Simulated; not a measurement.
Ionisation ladder of protactinium, from Pa88+ to Pa90+. Each ion is in the ground configuration listed by NIST, and IE = E(next ion) - E(this ion), with E = 0 for the bare nucleus. All-electron calculation, Dirac Kohn-Sham, PBE, spin-unpolarised, spherical densities, finite nucleus; Fermi nuclear charge, rms radius 5.6995 fm. Program: a radial shooting solver on a logarithmic mesh with Libxc functionals.

species  configuration  E (hartree)  IE, Delta-SCF (eV)  -e(HOMO) (eV)   HOMO  <r> HOMO (bohr)  IE, NIST (eV)    kind  error (eV)
Pa88+         [He] 2s1  -10571.9807               32040          31845  2s1/2           0.0552          31972  theory       +68.6
Pa89+             [He]   -9394.5254              127029         126183  1s1/2           0.0138         126305  theory      +724.5
Pa90+              1s1   -4726.2842              128609         127862  1s1/2           0.0137         128507  theory      +101.7

Reference values: NIST Atomic Spectra Database (exp. = measured, semi-emp. = semi-empirical, theory = theoretical value adopted there). Errors are taken from the NIST values before rounding. The ionisation energy per charge of the ion left behind rises most, in proportion, at Pa89+ ([He]), from 360.00 to 1411.4 eV. Spin polarisation and multiplet splitting are left out, so open shells lie too high by an amount that depends on their filling.

Beside tabulated values, note that spin-unpolarised runs miss the spin-polarisation part of the exchange energy of open shells.

Time and hardware: 3 timed runs behind this took 0.02 to 0.03 s of wall time each, on one thread (processor not recorded).
